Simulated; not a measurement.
Results of a calculation; reference values are marked as such.
All-electron atom: Os11+ in [Kr] 4d10 4f14 5s2 5p3 (the NIST ground configuration).

Code: a radial shooting solver on a logarithmic mesh with Libxc functionals. Model: scalar-relativistic Kohn-Sham, PBEsol, spin-polarised, spherical densities, finite nucleus; open shells are filled with parallel spins first (spin-orbit coupling, left out, can overturn this in heavy ions); Fermi nuclear charge, rms radius 5.4126 fm.

Energy parts (eV):
total: -468299.40
kinetic: 518889.63
electron-nucleus: -1148023.73
Hartree: 169723.68
exchange-correlation: -8888.98

Orbitals (lengths in bohr, moments of r in powers of bohr; <r^-3> diverges for s and p1/2):
orbital  occ.  eigenvalue (eV)  <r^-3>      <r^2>
1s up       1        -74016.36       -  0.0004338
1s down     1        -74015.91       -  0.0004338
2s up       1        -13052.61       -   0.006645
2s down     1        -13052.38       -   0.006645
2p up       3        -11395.88   21890   0.005532
2p down     3        -11395.51   21890   0.005532
3s up       1        -3183.736       -    0.04301
3s down     1        -3183.475       -    0.04300
3p up       3        -2696.990    4935    0.04388
3p down     3        -2696.689    4934    0.04388
3d up       5        -2152.291   626.4    0.03635
3d down     5        -2151.992   626.4    0.03635
4s up       1        -821.2872       -     0.2104
4s down     1        -820.7793       -     0.2102
4p up       3        -661.4330    1165     0.2395
4p down     3        -660.8718    1166     0.2392
4d up       5        -462.6643   127.9     0.2749
4d down     5        -461.9461   128.3     0.2737
5s up       1        -272.0408       -      1.002
5s down     1        -267.5685       -     0.9971
4f up       7        -240.8528   23.66     0.3525
4f down     7        -239.6845   23.93     0.3458
5p up       3        -225.9234   235.5      1.226
5p down     0        -221.1539   237.5      1.227

The highest occupied level is 5p up at -225.92 eV. Spin moment in Bohr magnetons: 3. The electron density at the nucleus is 1.787e+06 e/bohr^3 (large components only). Summed over all electrons, <r^2> = 15.92 bohr^2, which gives a Langevin (diamagnetic) susceptibility term of -12.6 x 10^-6 cm^3/mol.

Run time: the calculation behind this needed 0.26 s of wall time on one thread (processor not recorded).
